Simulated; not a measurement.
Lv I, configuration [Rn] 5f14 6d10 7s2 7p4 (a chosen configuration; the ground configuration is not known).

Calculated with a radial shooting solver on a logarithmic mesh with Libxc functionals: scalar-relativistic Kohn-Sham, LDA (Slater exchange, Perdew-Wang correlation), spin-polarised, spherical densities, point nucleus; open shells are filled with parallel spins first (spin-orbit coupling, left out, can overturn this in heavy ions).

Energy parts (eV):
total: -1411754.69
kinetic: 1994712.78
electron-nucleus: -3880273.58
Hartree: 493117.32
exchange-correlation: -19311.21

Orbitals (lengths in bohr, moments of r in powers of bohr):
orbital  occ.  eigenvalue (eV)       <r>
1s up       1        -214477.0  0.009005
1s down     1        -214476.9  0.009005
2s up       1        -44533.08   0.03801
2s down     1        -44533.07   0.03801
2p up       3        -32095.68   0.03968
2p down     3        -32095.67   0.03968
3s up       1        -12034.83    0.1001
3s down     1        -12034.82    0.1001
3p up       3        -8744.582    0.1119
3p down     3        -8744.570    0.1119
3d up       5        -6981.999    0.1037
3d down     5        -6981.989    0.1037
4s up       1        -3508.121    0.2136
4s down     1        -3508.107    0.2136
4p up       3        -2449.606    0.2449
4p down     3        -2449.591    0.2449
4d up       5        -1780.692    0.2532
4d down     5        -1780.677    0.2532
4f up       7        -1178.244    0.2394
4f down     7        -1178.229    0.2394
5s up       1        -952.1231    0.4186
5s down     1        -952.0979    0.4186
5p up       3        -596.6058    0.4929
5p down     3        -596.5796    0.4929
5d up       5        -349.2373    0.5533
5d down     5        -349.2051    0.5533
5f up       7        -125.5774    0.6405
5f down     7        -125.5357    0.6404
6s up       1        -194.8415    0.8346
6s down     1        -194.7779    0.8346
6p up       3         -94.4345     1.050
6p down     3         -94.3583     1.050
6d up       5         -26.5047     1.410
6d down     5         -26.2668     1.403
7s up       1         -22.4988     1.943
7s down     1         -21.8782     1.930
7p up       3          -5.7593     3.018
7p down     1          -4.8761     3.068

The highest occupied level is 7p down at -4.876 eV. The density falls to 0.001 e/bohr^3 at r = 4.90 bohr. Summed over all electrons, <r^2> = 96.49 bohr^2, which gives a Langevin (diamagnetic) susceptibility term of -76.4 x 10^-6 cm^3/mol.

Cost: the calculation behind this needed 0.55 s of wall time on one thread (processor not recorded).
